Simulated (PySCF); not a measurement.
# How methods differ on the ionisation energy of Mt¹⁰¹⁺

Mt¹⁰¹⁺ [He] 2s2 2p4 [2p1/2^2 2p3/2^2, M_J = 2] → Mt¹⁰²⁺ [He] 2s2 2p3 [2p1/2^2 2p3/2^1, M_J = 3/2], as a difference of total energies. Calculation: PySCF 2.14, in an uncontracted even-tempered set (15 s from 120 bohr⁻², ratio 2.4; 14 p from 150 bohr⁻², ratio 2.4; 5 d from 500 bohr⁻², ratio 2.6; 4 f from 750 bohr⁻², ratio 2.6); the two-component X2C-1e Hamiltonian. Correlated levels: nothing frozen; the 18 highest virtual spinors dropped. "Screened" scales the spin-orbit matrix elements by Boettger's factors to mimic the two-electron term; Breit and QED terms are absent.

```tsv
method	ionisation energy (eV)
GHF (spin-free)	39970.8
GMP2 (spin-free)	39972.9
GHF (screened spin-orbit)	37810.3
GMP2 (screened spin-orbit)	37811.4
```

For this ion Breit and QED terms and the two-electron picture change, all absent here, outweigh the correlation shift from GHF to GMP2.

The spin-free rows relax to the high-spin LS determinant and lack the spin-orbit shift.

The labels give the starting determinants; with spin-orbit coupling the two ends relaxed to ⟨J²⟩ = 6.00, ⟨L²⟩ = 3.44, ⟨S²⟩ = 1.46 and ⟨J²⟩ = 3.75, ⟨L²⟩ = 2.71, ⟨S²⟩ = 1.48.

For comparison: 37800 ± 500 eV (theoretical estimate listed by NIST; NIST Atomic Spectra Database, ionization energies).
